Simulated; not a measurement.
Relaxation of SnHF (start shape: bent 120). Method: PBE0-D3(BJ)/def2-TZVP with def2 ECPs, restricted.

Input:
```yaml
crystal:
  periodic: [false, false, false]
  atoms:
    - { symbol: Sn, position_ang: [0.0778, 0.0, -0.6322] }
    - { symbol: H, position_ang: [1.6036, 0.0, 0.2487] }
    - { symbol: F, position_ang: [-1.6814, 0.0, 0.3835] }
basis:
  gaussian: { orbitals: def2-TZVP }
hamiltonian:
  xc: pbe0
  dispersion: d3bj
magnetization:
  spin_polarized: false
relax:
  f_tol: 0.004
  max_steps: 150
  escape_saddle: false
```

Output:

```
[...]
integrals: 0.02 GiB planned
661 factors; their error is unknown
mean field: 0.20 GiB planned
mean field evaluation 1: about -8560.1649 eV, gradient 4.2e1 eV
mean field evaluation 2: about -8523.6058 eV, gradient 1.5e2 eV
mean field evaluation 4: about -8563.2254 eV, gradient 4.8e0 eV
mean field evaluation 8: about -8563.3644 eV, gradient 2.1e-1 eV
mean field evaluation 16: about -8563.3644 eV, gradient 1.2e-5 eV
mean field -8563.36443148 eV, -314.6978384000 hartree, gradient 1.2e-5 eV, S^2 0.000000; 0 other end points of the search recorded, 0 dependent functions left out
the calculation of the forces begins
reference -8563.36446020 eV, -314.6978394556 hartree; 16, 16 occupied and 71, 71 virtual orbitals, 661 factors
relax step   1: F+E_penalty+E_count = -8563.38994135 eV  Δ(F+E_penalty+E_count) = +0.000e0 eV  max|allowed force component| = 1.516e0 eV/Å  Δτ_max = 0.0000 Å  (28 SCF iters, accepted)
these checks for a lower state are left out or cut short: starts, cluster_reference, orbital_swaps, neighbouring_geometries, increment
integrals: 0.02 GiB planned
661 factors; their error is unknown
mean field: 0.21 GiB planned
mean field -8563.70898588 eV, -314.7105005408 hartree, gradient 1.5e-5 eV, S^2 0.000000; 0 other end points of the search recorded, 0 dependent functions left out
the calculation of the forces begins
reference -8563.70901416 eV, -314.7105015800 hartree; 16, 16 occupied and 71, 71 virtual orbitals, 661 factors
relax step   2: F+E_penalty+E_count = -8563.73498334 eV  Δ(F+E_penalty+E_count) = -3.450e-1 eV  max|allowed force component| = 1.067e0 eV/Å  Δτ_max = 0.1947 Å  (37 SCF iters, accepted)
these checks for a lower state are left out or cut short: starts, cluster_reference, orbital_swaps, neighbouring_geometries, increment
integrals: 0.02 GiB planned
661 factors; their error is unknown
mean field: 0.21 GiB planned
mean field evaluation 32: about -8563.8137 eV, gradient 1.9e-5 eV
mean field -8563.81366406 eV, -314.7143473928 hartree, gradient 1.9e-5 eV, S^2 0.000000; 0 other end points of the search recorded, 0 dependent functions left out
the calculation of the forces begins
reference -8563.81369201 eV, -314.7143484199 hartree; 16, 16 occupied and 71, 71 virtual orbitals, 661 factors
relax step   3: F+E_penalty+E_count = -8563.83978356 eV  Δ(F+E_penalty+E_count) = -1.048e-1 eV  max|allowed force component| = 4.967e-1 eV/Å  Δτ_max = 0.1123 Å  (30 SCF iters, accepted)
these checks for a lower state are left out or cut short: starts, cluster_reference, orbital_swaps, neighbouring_geometries, increment
integrals: 0.02 GiB planned
661 factors; their error is unknown
mean field: 0.21 GiB planned
mean field -8563.82928168 eV, -314.7149213297 hartree, gradient 1.5e-5 eV, S^2 0.000000; 0 other end points of the search recorded, 0 dependent functions left out
the calculation of the forces begins
reference -8563.82930955 eV, -314.7149223540 hartree; 16, 16 occupied and 71, 71 virtual orbitals, 661 factors
relax step   4: F+E_penalty+E_count = -8563.85544465 eV  Δ(F+E_penalty+E_count) = -1.566e-2 eV  max|allowed force component| = 5.877e-2 eV/Å  Δτ_max = 0.0506 Å  (31 SCF iters, accepted)
these checks for a lower state are left out or cut short: starts, cluster_reference, orbital_swaps, neighbouring_geometries, increment
integrals: 0.02 GiB planned
661 factors; their error is unknown
mean field: 0.21 GiB planned
mean field -8563.82945672 eV, -314.7149277625 hartree, gradient 1.5e-5 eV, S^2 0.000000; 0 other end points of the search recorded, 0 dependent functions left out
the calculation of the forces begins
reference -8563.82948460 eV, -314.7149287871 hartree; 16, 16 occupied and 71, 71 virtual orbitals, 661 factors
relax step   5: F+E_penalty+E_count = -8563.85561438 eV  Δ(F+E_penalty+E_count) = -1.697e-4 eV  max|allowed force component| = 3.388e-3 eV/Å  Δτ_max = 0.0039 Å  (32 SCF iters, accepted)
integrals: 0.02 GiB planned
661 factors; their error is unknown
mean field: 0.21 GiB planned
mean field evaluation 64: about -8563.7357 eV, gradient 1.6e-1 eV
mean field -8563.82945672 eV, -314.7149277625 hartree, gradient 1.5e-5 eV, S^2 0.000000; 1 other end points of the search recorded, 0 dependent functions left out
the calculation of the forces begins
reference -8563.82948460 eV, -314.7149287871 hartree; 16, 16 occupied and 71, 71 virtual orbitals, 661 factors
Total energy: -8563.85564226 eV, -314.7158900631 hartree
Atom 0 at     0.048632    -0.000000    -0.852986 Å, force     0.003388    -0.000000    -0.001397 eV/Å
Atom 1 at     1.332082     0.000000     0.387634 Å, force    -0.001320    -0.000000    -0.000873 eV/Å
Atom 2 at    -1.380714     0.000000     0.465352 Å, force    -0.002068     0.000000     0.002269 eV/Å
Dipole moment:     0.346559    -0.000000    -0.464552 e Å
```

Vibrations at the relaxed geometry, end of the output:

```
the calculation of the forces begins
reference -8563.82947193 eV, -314.7149283211 hartree; 16, 16 occupied and 71, 71 virtual orbitals, 661 factors
these checks for a lower state are left out or cut short: stability, starts, cluster_reference, orbital_swaps, neighbouring_geometries, increment
integrals: 0.02 GiB planned
661 factors; their error is unknown
mean field: 0.21 GiB planned
mean field -8563.82943542 eV, -314.7149269795 hartree, gradient 2.9e-6 eV, S^2 0.000000; 0 other end points of the search recorded, 0 dependent functions left out
the calculation of the forces begins
reference -8563.82946327 eV, -314.7149280032 hartree; 16, 16 occupied and 71, 71 virtual orbitals, 661 factors
Total energy: -8563.85564071 eV, -314.7158900062 hartree
Atom 0 at     0.048632     0.000000    -0.852986 Å, force     0.003371     0.000000    -0.001400 eV/Å
Atom 1 at     1.332082     0.000000     0.387634 Å, force    -0.001312    -0.000000    -0.000863 eV/Å
Atom 2 at    -1.380714     0.000000     0.465352 Å, force    -0.002058    -0.000000     0.002263 eV/Å
Dipole moment:     0.346560    -0.000000    -0.464552 e Å
Vibrations: 584.47 615.87 1701.95 cm⁻¹, zero-point energy 0.179919 eV
```

Outcome: the intended bonds are there, in a shape that is bent, 93°; minimum. Bonds are judged by distance (1.2 times the sum of covalent radii, 1.32 for bridging hydrogen, 1.5 where pieces are held stiffly; atoms across a flat four-ring of two O, N, S or halogen bridges, and doubly bridged s-block atoms, are not joined).
